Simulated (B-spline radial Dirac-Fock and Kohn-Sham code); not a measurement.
EELS cross sections of the Po N3 (4p3/2) edge

System: atomic polonium in the configuration [Xe] 4f14 5d10 6s2 6p4. The computed values come from a radial atomic solver: the first Born approximation with generalised oscillator strengths from a Dirac-Hartree-Slater potential (longitudinal and transverse terms; continuum final states only, so no white lines or fine structure). The edge is taken at 705.0 eV (tabulated value).

Partial cross sections σ(β, Δ) in barn, integrated over a window Δ above the edge and up to the collection semi-angle β, for parallel illumination:

```
E₀ (kV)  β (mrad)  Δ = 25 eV  Δ = 50 eV  Δ = 100 eV  Δ = 200 eV  Δ = 300 eV
     60        10       94.8        183         339         576         743
     60        50        294        581        1110        2010        2740
     60       100        362        719        1380        2600        3660
    100         5       49.7       95.7         176         297         380
    100        20        164        322         608        1070        1430
    100        50        237        469         899        1650        2280
    100       100        273        542        1050        1970        2790
    120         5       53.9        104         192         325         418
    120        10        103        201         377         655         859
    120        50        220        435         835        1540        2130
    200         5       63.7        124         231         397         518
    300        20        132        260         497         901        1220
    300        50        159        316         608        1140        1600
    300       100          ?          ?           ?           ?           ?
```

**Question.** Give the row for 300 kV and 100 mrad.

**Answer.** 163 b for 25 eV, 325 b for 50 eV, 627 b for 100 eV, 1180 b for 200 eV, 1670 b for 300 eV.
